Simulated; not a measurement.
Bonds to the group Y in adamantane-like cage (HGe)3(YGe)O6. Gas-phase values, no solvent. Each species was relaxed from one start; no search for lower structures was made at this level. Strings in code marks are SMILES.

The HOMO–LUMO gap from two functionals at the same geometries (PBE0-D3(BJ)/def2-SVP), both: PBE-D3(BJ)/def2-SVP and B3LYP-D3(BJ)/def2-SVP. B3LYP has the VWN-RPA correlation part, as in Gaussian.

```csv
species,PBE-D3(BJ)/def2-SVP (eV),B3LYP-D3(BJ)/def2-SVP (eV)
Y = ethyl (adamantane-like cage (HGe)3(ethylGe)O6),5.92,8.05
Y = isopropyl (adamantane-like cage (HGe)3(isopropylGe)O6),5.90,7.91
Y = n-butyl (adamantane-like cage (HGe)3(n-butylGe)O6),5.92,8.05
Y = tert-butyl (adamantane-like cage (HGe)3(tert-butylGe)O6),5.88,7.71
Y = vinyl (adamantane-like cage (HGe)3(vinylGe)O6),5.03,7.25
Y = benzyl,4.68,6.15
Y = phenyl (adamantane-like cage (HGe)3(phenylGe)O6),4.84,6.32
Y = trifluoromethyl (adamantane-like cage (HGe)3(trifluoromethylGe)O6),5.88,8.01
"Y = 2,2,2-trifluoroethyl (adamantane-like cage (HGe)3(2,2,2-trifluoroethylGe)O6)",5.94,8.08
Y = but-3-enyl,5.33,6.94
```

Over these rows, drawn at random from the members with no instability flagged (it was tested for open shells, ions and some series alone), PBE minus B3LYP-D3(BJ): mean -1.92 eV, from -2.23 eV to -1.47 eV.
